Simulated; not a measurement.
Results of a calculation; reference values are marked as such.
All-electron atom: Md2+ in [Rn] 5f13. Level of theory: Dirac Kohn-Sham, PBE, spin-unpolarised, spherical densities, point nucleus; open shells fill j = l - 1/2 first (a radial shooting solver on a logarithmic mesh with Libxc functionals).

Normalised radial functions P(r) = r R(r) (large component), r in bohr:

r            6p3/2    5f7/2    6d3/2
0.0006798   0.0008   0.0000   0.0000
0.00109     0.0020   0.0000   0.0000
0.001747    0.0045   0.0000   0.0001
0.002801    0.0103   0.0000   0.0003
0.004491    0.0227   0.0000   0.0008
0.007199    0.0472   0.0001   0.0025
0.01154     0.0895   0.0004   0.0072
0.0185      0.1439   0.0019   0.0202
0.02967     0.1671   0.0095   0.0506
0.04756     0.0678   0.0408   0.1017
0.07625    -0.1602   0.1419   0.1326
0.1222     -0.1803   0.3581   0.0358
0.196       0.2252   0.5429  -0.1604
0.3142      0.1502   0.2427  -0.0773
0.5037     -0.4552  -0.5824   0.2559
0.8075      0.0883  -1.0298   0.0850
1.295       0.8832  -0.7515  -0.4556
2.076       0.6510  -0.3359  -0.6739
3.327       0.1665  -0.0957  -0.4720
5.335       0.0113  -0.0130  -0.1484
8.552       0.0001  -0.0005  -0.0137

6p3/2: eigenvalue -36.723 eV, 4 radial nodes at r = 0.0554, 0.155, 0.350, 0.776 bohr, <r> = 1.65 bohr, 90 % of the charge inside 2.41 bohr. 5f7/2: eigenvalue -19.097 eV, 1 radial node at r = 0.367 bohr, <r> = 1.10 bohr, 90 % of the charge inside 1.79 bohr. 6d3/2 (empty): eigenvalue -13.471 eV, 3 radial nodes at r = 0.133, 0.350, 0.872 bohr, <r> = 2.56 bohr, 90 % of the charge inside 3.94 bohr.

The calculation behind this needed 0.34 s of wall time on one thread (processor not recorded).
